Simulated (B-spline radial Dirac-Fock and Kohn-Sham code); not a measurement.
X-ray form factors of polonium in several charge states

The computed values come from a radial B-spline solver: Dirac-Fock densities.

Configurations: Po⁶⁸⁺ [Ne] 3s2 3p4; Po⁶⁹⁺ [Ne] 3s2 3p3; Po⁷¹⁺ [Ne] 3s2 3p1. The first column is f₀ of Po⁶⁸⁺, the others are differences from it.

```
s (Å⁻¹)   Po⁶⁸⁺  Δ Po⁶⁹⁺  Δ Po⁷¹⁺
      0  16.000   -1.000   -3.000
   0.05  15.996   -0.999   -2.998
    0.1  15.985   -0.998   -2.994
   0.15  15.966   -0.995   -2.986
    0.2  15.940   -0.991   -2.975
   0.25  15.906   -0.987   -2.960
    0.3  15.865   -0.981   -2.943
   0.35  15.817   -0.974   -2.923
    0.4  15.762   -0.966   -2.899
   0.45  15.699   -0.957   -2.873
    0.5  15.630   -0.947   -2.844
    0.6  15.472   -0.925   -2.778
    0.7  15.289   -0.899   -2.701
    0.8  15.082   -0.870   -2.616
    0.9  14.854   -0.838   -2.521
      1  14.606   -0.804   -2.420
    1.1  14.341   -0.767   -2.312
    1.2  14.060   -0.729   -2.198
    1.4  13.462   -0.649   -1.960
    1.6  12.830   -0.566   -1.714
```
